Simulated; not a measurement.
Reading a saddle point

A first-order saddle point of GePH$_{6}$, doublet, PBE0-D4/def2-TZVP, with one imaginary mode of 801i cm⁻¹:

```xyz
8
angstrom
H -0.4250 0.4059 0.3159
P -1.0480 1.8825 0.1048
Ge 0.4664 -1.2335 0.2737
H -1.3477 1.5555 -1.2457
H 0.2426 2.3704 -0.2370
H -0.4430 -2.3125 0.8883
H 1.7630 -1.0923 1.0906
H 0.7916 -1.5760 -1.1905
```

Computed with an electronic-structure code (basis: def2-TZVPP and def2-QZVPP); correlated methods freeze the cores; orbitals are unrestricted. Filled d shells of the heavier atoms are correlated. The def2 sets are not built for correlating such inner shells, so the correlated values are less sure here. Extrapolation: Hartree–Fock as exp(−7.88 √X), correlation as X^−2.97.

(1) Which contacts change along the imaginary mode, and what lies on either side? (Judge from chemistry; the calculation decides.)

(2) Which side is lower, and how far does the saddle lie above each? (Judge from chemistry; the value comes from the calculation.)

T1 diagnostic: at most 0.016. ⟨S²⟩ of the unrestricted Hartree–Fock references: 0.75 to 0.80 (a pure state has 0.75).

## Answers

(1) By the calculation: The step is GeH₃ + PH₃ → GeH₄ + PH₂, with the molecules in contact on both sides. Shortening one way: H1–Ge3; lengthening the same way: H1–P2.
```json
{"pair": "H1–Ge3", "one side (Å)": "3.31", "saddle (Å)": "1.87", "other side (Å)": "1.53"}
{"pair": "H1–P2", "one side (Å)": "1.42", "saddle (Å)": "1.62", "other side (Å)": "3.40"}
```

(2) By the calculation: The side with H1–Ge3 short is lower by 14.2 kJ/mol; the saddle lies 40.9 kJ/mol above it and 26.7 kJ/mol above the other (CCSD(T) at an estimated basis limit (MP2 extrapolated from triple and quadruple zeta, plus CCSD(T) − MP2 in triple zeta); electronic energies).

Radical steps of this kind take place in plasma deposition and etching.

For scale, one of the runs: CCSD(T)/def2-TZVPP, 174 basis functions, launched by `dft run in.yaml --threads 4 --pin off --events-out ev --progress --plain --max-ram 9574MiB`. Time: 110 s of wall clock on 4 CPU threads of an Intel Xeon; the host was shared. Peak host memory: 3.7 GiB.
